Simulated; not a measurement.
A set of 12 reactions (substitution), with CCSD(T)/CBS values in kJ/mol:

```tsv
reaction	ΔE
`CC(O)(F)[SeH]` + `C=N` → `C=NC(C)(O)F` + H₂Se	-20.7
`CB/C=C/O` + `BS` → `BS/C=C/BC` + H₂O	-23.8
`C[CH](S)[Zn][F]` + NH₃ → `CC(N)S` + `[F][ZnH]`	40.2
`[CH3][Sb]([NH2])[OH]` + `[OH][Mg][SH]` → `C[S][Mg][OH]` + `[NH2][SbH][OH]`	76.1
`[CH3][Ge]([CH3])([CH3])[C]#N` + `[OH][GeH2][SiH](O)O` → `CO[SiH](O)[GeH2][OH]` + `[CH3][GeH]([CH3])[C]#N`	93.5
`[CH3][GeH2][CH2][AlH2]` + HCl → `[CH3][GeH2][CH2]Cl` + `[AlH3]`	84.9
`C/C(F)=C/CF` + HBr → `C/C(F)=C/Br` + `CF`	36.8
`C[Si](F)(S)S` + `N=C(N)O` → `C/N=C(\N)O` + `F[SiH](S)S`	75.6
`S=C[SiH2]S` + `O[SiH](F)[SiH3]` → `F[SiH]([SiH3])OC=S` + `[SiH3]S`	43.4
`CC([SiH3])=S` + `N=CCl` → `C/N=C/Cl` + `[SiH3]C=S`	39.6
`CO[CH2][AlH][OH]` + H₂Se → `[OH][AlH][CH2][SeH]` + CH₃OH	-73.3
`CO[CH2][AlH][SiH3]` + `CC(=O)O` → `COCOC(C)=O` + `[AlH2][SiH3]`	29.6
```

Isolated molecules relaxed with PBE0-D4/def2-TZVP; ΔE leaves out vibrations. CBS: MP2 limit from def2 TZ/QZ plus the TZ coupled-cluster correction, frozen cores. This one scheme is used for every species. Double bonds are as drawn, so ΔE can hold a change between cis and trans. DFT in def2-TZVPP. B3LYP here is the variant with VWN-RPA as its local correlation; programs differ in this. def2 core potentials past Kr. For Br, Ge, Mg, Sb, Se outer-core shells are correlated without core-valence functions, which leaves a few kJ/mol of doubt a bond. Scalar relativity is left out up to krypton. One conformer a species, not always the lowest. Close contacts that the SMILES don't draw, and that count in the energies: Se···Al 2.72 Å in `[OH][AlH][CH2][SeH]`.

(1) Give the mean, mean absolute and largest difference (level minus CCSD(T)/CBS, kJ/mol) for: PBE-D4, B3LYP-D4, ωB97M-V, B2PLYP, PBE, r2SCAN, PBE0, HF/def2-TZVPP, MP2/def2-TZVPP, SCS-MP2/def2-TZVPP, MP2/def2-QZVPP, SCS-MP2/def2-QZVPP, MP2/CBS(def2), CCSD/CBS(def2). (Best estimate.)

The largest T1 diagnostic in the set is 0.018, for `[F][ZnH]` (customary mark 0.02).

CCSD(T)/CBS is a level of theory with its own doubt, and the functionals carry their triple-zeta basis error, so these figures describe this set and don't rank the functionals.

Results:

(1) The calculation gave: 
```
             level  mean  mean absolute  largest
            PBE-D4  -0.6            6.6    -18.7
          B3LYP-D4  -2.5            6.7    -15.1
           ωB97M-V  -0.3            5.2     14.6
            B2PLYP  -2.2            5.5     12.3
               PBE  -1.0            7.2    -18.7
            r2SCAN  -0.1            5.4    -18.2
              PBE0  -1.4            5.5     15.8
     HF/def2-TZVPP  -8.0           15.1    -25.8
    MP2/def2-TZVPP   0.3            2.7      7.6
SCS-MP2/def2-TZVPP  -2.4            3.2     -5.9
    MP2/def2-QZVPP   0.9            3.9      7.7
SCS-MP2/def2-QZVPP  -1.8            1.9     -6.2
     MP2/CBS(def2)   1.5            5.1     -9.0
    CCSD/CBS(def2)  -0.2            1.6      3.0
```

Wall-clock times of runs on species here (2 to 15 atoms): PBE-D4/def2-TZVPP single point (47 runs), 0.25 to 8.6 s each on 2 to 4 threads, plus one NVIDIA H100 GPU for 2 of the runs; B3LYP-D4/def2-TZVPP single point (47 runs), 0.25 to 20 s each on 2 to 4 threads, plus one NVIDIA H100 GPU for 2 of the runs; CCSD(T)/def2-QZVPP single point (11 runs), 0.95 to 87 s each on 2 threads, plus one NVIDIA H100 GPU for one of the runs; wB97M-V/def2-TZVPP single point (47 runs), 0.55 to 36 s each on 2 to 4 threads, plus one NVIDIA H100 GPU for 2 of the runs; PBE0-D4/def2-TZVP relaxation (47 runs), 0.65 s to 7.6 min each on 2 to 4 threads, plus one NVIDIA H100 GPU for 5 of the runs; PBE0-D4/def2-TZVP vibrational analysis (36 runs), 0.8 s to 6 min each on 2 to 4 threads, plus one NVIDIA H100 GPU for one of the runs. They ran on various AMD EPYC, Arm Neoverse and Intel Xeon processors (where recorded). Some hosts and some GPUs were shared, and the program was a development build.
